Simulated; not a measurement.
The numbers below are computed, except where a source is named.
Lv, configuration [Rn] 5f14 6d10 7s2 7p4 (a chosen configuration; the ground configuration is not known).

Code: a radial shooting solver on a logarithmic mesh with Libxc functionals. Model: scalar-relativistic Kohn-Sham, PBEsol, spin-polarised, spherical densities, point nucleus; open shells are filled with parallel spins first (spin-orbit coupling, left out, can overturn this in heavy ions).

Energy parts (hartree):
part                        energy
total                  -51895.1976
kinetic                 73359.8278
electron-nucleus      -142653.9477
Hartree                 18122.3661
exchange-correlation     -723.4439

Orbitals (lengths in bohr, moments of r in powers of bohr; r(max) is where P^2 peaks):
orbital,occ.,eigenvalue (hartree),<r^4>,<r^2>,<1/r>,r(max)
1s up,1,-7885.459,4.725e-08,0.0001203,215.7,0.004633
1s down,1,-7885.458,4.725e-08,0.0001203,215.7,0.004633
2s up,1,-1637.338,5.596e-06,0.001746,50.52,0.03147
2s down,1,-1637.337,5.596e-06,0.001746,50.52,0.03147
2p up,3,-1179.566,7.708e-06,0.001945,32.96,0.03034
2p down,3,-1179.566,7.708e-06,0.001945,32.96,0.03034
3s up,1,-442.4785,0.0002031,0.01153,17.59,0.09221
3s down,1,-442.4781,0.0002031,0.01153,17.59,0.09221
3p up,3,-321.3761,0.0003330,0.01457,12.92,0.1030
3p down,3,-321.3757,0.0003330,0.01457,12.92,0.1030
3d up,5,-256.5659,0.0002729,0.01255,11.53,0.08574
3d down,5,-256.5656,0.0002729,0.01255,11.53,0.08574
4s up,1,-128.9926,0.003786,0.05154,7.602,0.2051
4s down,1,-128.9921,0.003786,0.05154,7.602,0.2051
4p up,3,-90.03866,0.006677,0.06806,5.900,0.2348
4p down,3,-90.03814,0.006677,0.06806,5.900,0.2348
4d up,5,-65.43307,0.008154,0.07359,5.253,0.2380
4d down,5,-65.43253,0.008154,0.07359,5.253,0.2380
4f up,7,-43.28428,0.007237,0.06588,4.880,0.1998
4f down,7,-43.28378,0.007236,0.06588,4.880,0.1998
5s up,1,-34.98393,0.05318,0.1961,3.601,0.4072
5s down,1,-34.98299,0.05318,0.1961,3.601,0.4072
5p up,3,-21.93030,0.1040,0.2725,2.844,0.4751
5p down,3,-21.92941,0.1039,0.2725,2.844,0.4751
5d up,5,-12.83584,0.1738,0.3462,2.435,0.5214
5d down,5,-12.83473,0.1738,0.3462,2.435,0.5214
6s up,1,-7.14709,0.8329,0.7753,1.671,0.7940
6s down,1,-7.14469,0.8329,0.7754,1.671,0.7940
5f up,7,-4.60953,0.3612,0.4737,2.019,0.5662
5f down,7,-4.60804,0.3611,0.4736,2.019,0.5662
6p up,3,-3.46142,2.164,1.232,1.263,0.9737
6p down,3,-3.45924,2.156,1.231,1.264,0.9739
6d up,5,-0.96765,8.192,2.269,0.9191,1.216
6d down,5,-0.95936,7.892,2.236,0.9242,1.215
7s up,1,-0.82054,26.71,4.244,0.6646,1.727
7s down,1,-0.79494,25.68,4.162,0.6724,1.716
7p up,3,-0.20815,176.8,10.40,0.4156,2.508
7p down,1,-0.16724,200.5,10.84,0.4127,2.488

The highest occupied level is 7p down at -4.551 eV. The density falls to 0.001 e/bohr^3 at r = 4.89 bohr.

Time and hardware: the calculation behind this needed 0.57 s (wall time) on one thread (processor not recorded).
